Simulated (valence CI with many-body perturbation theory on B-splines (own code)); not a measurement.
**E1 transitions of Rf⁹⁷⁺**

Computed by configuration interaction combined with many-body perturbation theory (CI+MBPT): five valence electrons over a frozen Dirac-Fock core [He], a basis of 9 s, 9 p, 8 d, 6 f, 3 g, 1 h functions for each j, with the one-electron correlation potential Σ1 (screened to all orders), the two-electron term Σ2, the three-electron term Σ3, Breit, model QED; selected single and double excitations, second order for the rest (own B-spline code, finite nucleus).

No measured spectrum was set against this ion. As an estimate, large intervals hold to a few tenths of a per cent, small ones and those within an open d or f shell to about a per cent. Among the levels kept, up to 1500 cm⁻¹ of a level comes from second order outside the variational space, and about a tenth of that is noise between levels of different J, which matters for small intervals.

Lines 201 to 250 of 263 in falling wavelength, among levels below 223580 × 10³ cm⁻¹, chosen from the strongest by gf and those to the six lowest levels. Wavelengths and rates use the calculated energies. Electric multipoles are in the length gauge, E1 and E2 with the static RPA response of the core. Weak lines are less certain than strong ones. Lines between different terms over intervals too small for the method are left out, as are lines whose strength nearly cancels. The highest levels of a list are the least certain.

Levels are named by their leading jj configuration (3d3/2^4 stands for four electrons in 3d with j = 3/2), which in mixed levels can hold well under half, so a name can repeat and another be missing. Letters in brackets count levels of one name in rising energy.

```
λ vac (Å)                               Upper                       Lower   A (s⁻¹)  log gf  Branch %
   0.6382  (2s^2 2p1/2 2p3/2 3d3/2) J=3/2 [b]  (2s^2 2p1/2 2p3/2^2) J=5/2  9.29e+14   -0.64      10.6
   0.6379  (2s^2 2p1/2 2p3/2 3d3/2) J=5/2 [b]  (2s^2 2p1/2 2p3/2^2) J=3/2  3.16e+14   -0.94       3.4
   0.6377  (2s^2 2p1/2 2p3/2 3d3/2) J=3/2 [b]  (2s^2 2p1/2 2p3/2^2) J=3/2  4.30e+13   -1.98       0.5
   0.6371  (2s^2 2p1/2 2p3/2 3d3/2) J=1/2 [b]  (2s^2 2p1/2 2p3/2^2) J=3/2  4.28e+14   -1.28       4.8
   0.6360  (2s 2p1/2^2 2p3/2 3d3/2) J=3/2 [b]  (2s 2p1/2^2 2p3/2^2) J=5/2  1.38e+14   -1.48       8.8
   0.6359  (2s 2p1/2^2 2p3/2 3d3/2) J=5/2 [b]  (2s 2p1/2^2 2p3/2^2) J=5/2  1.94e+14   -1.15      19.5
   0.6296  (2s 2p1/2^2 2p3/2 3p3/2) J=3/2 [a]  (2s^2 2p1/2 2p3/2^2) J=1/2  2.41e+12   -3.24       0.3
   0.6283  (2s 2p1/2^2 2p3/2 3p3/2) J=1/2 [a]  (2s^2 2p1/2 2p3/2^2) J=1/2  3.26e+12   -3.41       0.2
   0.6271      (2s 2p1/2^2 2p3/2 3p3/2) J=7/2  (2s^2 2p1/2 2p3/2^2) J=5/2  4.61e+12   -2.66       6.5
   0.6271  (2s^2 2p1/2 2p3/2 3d5/2) J=3/2 [a]  (2s^2 2p1/2 2p3/2^2) J=1/2  8.82e+13   -1.68       2.0
   0.6264  (2s 2p1/2^2 2p3/2 3p3/2) J=3/2 [a]  (2s^2 2p1/2 2p3/2^2) J=5/2  1.26e+13   -2.53       1.4
   0.6259  (2s 2p1/2^2 2p3/2 3p3/2) J=3/2 [a]  (2s^2 2p1/2 2p3/2^2) J=3/2  5.14e+13   -1.92       5.7
   0.6256  (2s^2 2p1/2 2p3/2 3d5/2) J=3/2 [b]  (2s^2 2p1/2 2p3/2^2) J=1/2  5.94e+15    0.14      90.2
   0.6256      (2s^2 2p1/2 2p3/2 3d5/2) J=1/2  (2s^2 2p1/2 2p3/2^2) J=1/2  5.68e+15   -0.18      90.6
   0.6255  (2s 2p1/2^2 2p3/2 3p3/2) J=5/2 [a]  (2s^2 2p1/2 2p3/2^2) J=5/2  4.53e+13   -1.80       4.7
   0.6252          (2s^2 2p1/2^2 3d5/2) J=5/2  (2s^2 2p1/2^2 2p3/2) J=3/2  6.07e+15    0.33     100.0
   0.6250  (2s 2p1/2^2 2p3/2 3p3/2) J=5/2 [a]  (2s^2 2p1/2 2p3/2^2) J=3/2  1.63e+14   -1.24      16.7
   0.6246  (2s^2 2p1/2 2p3/2 3d5/2) J=7/2 [a]  (2s^2 2p1/2 2p3/2^2) J=5/2  1.01e+14   -1.32      93.2
   0.6241  (2s 2p1/2^2 2p3/2 3p3/2) J=3/2 [b]  (2s^2 2p1/2 2p3/2^2) J=1/2  6.03e+13   -1.85       5.0
   0.6239  (2s^2 2p1/2 2p3/2 3d5/2) J=3/2 [a]  (2s^2 2p1/2 2p3/2^2) J=5/2  3.19e+14   -1.13       7.3
   0.6239  (2s^2 2p1/2 2p3/2 3d5/2) J=5/2 [a]  (2s^2 2p1/2 2p3/2^2) J=5/2  2.80e+15   -0.01      57.4
   0.6237  (2s 2p1/2^2 2p3/2 3p3/2) J=1/2 [b]  (2s^2 2p1/2 2p3/2^2) J=1/2  4.91e+14   -1.24      47.5
   0.6234  (2s^2 2p1/2 2p3/2 3d5/2) J=3/2 [a]  (2s^2 2p1/2 2p3/2^2) J=3/2  3.90e+15   -0.04      89.0
   0.6234  (2s^2 2p1/2 2p3/2 3d5/2) J=5/2 [a]  (2s^2 2p1/2 2p3/2^2) J=3/2  2.07e+15   -0.14      42.5
   0.6233  (2s^2 2p1/2 2p3/2 3d5/2) J=5/2 [b]  (2s^2 2p1/2 2p3/2^2) J=5/2  1.78e+15   -0.21      20.3
   0.6231  (2s^2 2p1/2 2p3/2 3d5/2) J=7/2 [b]  (2s^2 2p1/2 2p3/2^2) J=5/2  9.73e+15    0.66     100.0
   0.6228  (2s^2 2p1/2 2p3/2 3d5/2) J=5/2 [b]  (2s^2 2p1/2 2p3/2^2) J=3/2  6.89e+15    0.38      78.5
   0.6225  (2s^2 2p1/2 2p3/2 3d5/2) J=3/2 [b]  (2s^2 2p1/2 2p3/2^2) J=5/2  6.19e+14   -0.84       9.4
   0.6220  (2s^2 2p1/2 2p3/2 3d5/2) J=3/2 [b]  (2s^2 2p1/2 2p3/2^2) J=3/2  8.90e+11   -3.69       0.0
   0.6220      (2s^2 2p1/2 2p3/2 3d5/2) J=1/2  (2s^2 2p1/2 2p3/2^2) J=3/2  5.39e+14   -1.20       8.6
   0.6219  (2s 2p1/2^2 2p3/2 3p3/2) J=5/2 [b]  (2s^2 2p1/2 2p3/2^2) J=5/2  1.30e+14   -1.34       7.7
   0.6214  (2s 2p1/2^2 2p3/2 3p3/2) J=5/2 [b]  (2s^2 2p1/2 2p3/2^2) J=3/2  4.37e+14   -0.82      25.9
   0.6210  (2s 2p1/2^2 2p3/2 3p3/2) J=3/2 [b]  (2s^2 2p1/2 2p3/2^2) J=5/2  2.81e+13   -2.19       2.3
   0.6205  (2s 2p1/2^2 2p3/2 3p3/2) J=3/2 [b]  (2s^2 2p1/2 2p3/2^2) J=3/2  5.70e+13   -1.88       4.7
   0.6202  (2s 2p1/2^2 2p3/2 3p3/2) J=1/2 [b]  (2s^2 2p1/2 2p3/2^2) J=3/2  4.74e+13   -2.26       4.6
   0.5106     (2s^2 2p1/2 2p3/2 3s) J=3/2 [a]  (2s^2 2p1/2^2 2p3/2) J=3/2  1.05e+14   -1.79      12.5
   0.5103         (2s^2 2p1/2 2p3/2 3s) J=5/2  (2s^2 2p1/2^2 2p3/2) J=3/2  2.22e+14   -1.28      23.4
   0.5103         (2s^2 2p1/2 2p3/2 3s) J=1/2  (2s^2 2p1/2^2 2p3/2) J=3/2  2.13e+14   -1.78      11.2
   0.5100     (2s^2 2p1/2 2p3/2 3s) J=3/2 [b]  (2s^2 2p1/2^2 2p3/2) J=3/2  1.31e+14   -1.69       7.2
   0.4956      (2s 2p1/2^2 2p3/2 3p1/2) J=5/2  (2s^2 2p1/2^2 2p3/2) J=3/2  2.51e+15   -0.26      99.2
   0.4955  (2s 2p1/2^2 2p3/2 3p1/2) J=3/2 [a]  (2s^2 2p1/2^2 2p3/2) J=3/2  9.86e+14   -0.84      98.5
   0.4954             (2s^2 2p1/2^2 4s) J=1/2  (2s^2 2p1/2^2 2p3/2) J=3/2  7.33e+14   -1.27      59.2
   0.4927  (2s 2p1/2^2 2p3/2 3p1/2) J=3/2 [b]  (2s^2 2p1/2^2 2p3/2) J=3/2  1.55e+15   -0.65      74.6
   0.4926      (2s 2p1/2^2 2p3/2 3p1/2) J=1/2  (2s^2 2p1/2^2 2p3/2) J=3/2  2.28e+15   -0.78      82.7
   0.4757          (2s^2 2p1/2^2 4d3/2) J=3/2  (2s^2 2p1/2^2 2p3/2) J=3/2  3.09e+14   -1.38      36.5
   0.4720          (2s^2 2p1/2^2 4d5/2) J=5/2  (2s^2 2p1/2^2 2p3/2) J=3/2  1.83e+15   -0.44      74.1
   0.4626  (2s^2 2p1/2 2p3/2 3d3/2) J=5/2 [a]  (2s^2 2p1/2^2 2p3/2) J=3/2  7.23e+13   -1.86       9.4
   0.4625  (2s^2 2p1/2 2p3/2 3d3/2) J=3/2 [a]  (2s^2 2p1/2^2 2p3/2) J=3/2  1.44e+15   -0.73      55.8
   0.4623  (2s^2 2p1/2 2p3/2 3d3/2) J=1/2 [a]  (2s^2 2p1/2^2 2p3/2) J=3/2  5.50e+14   -1.45      32.4
   0.4620  (2s^2 2p1/2 2p3/2 3d3/2) J=5/2 [b]  (2s^2 2p1/2^2 2p3/2) J=3/2  8.84e+15    0.23      95.5
```

**Question.** How does gf follow from A for the line at 0.6231 Å?

**Answer.** gf = 1.4992 × (2J+1)_upper × A / σ², with σ = 160493715 cm⁻¹ and 2J+1 = 8: gf = 4.53.

Cost: the calculation behind this took 2.9 min of wall time on one thread of Arm Neoverse V1. The host was shared with other jobs, which can slow a run.
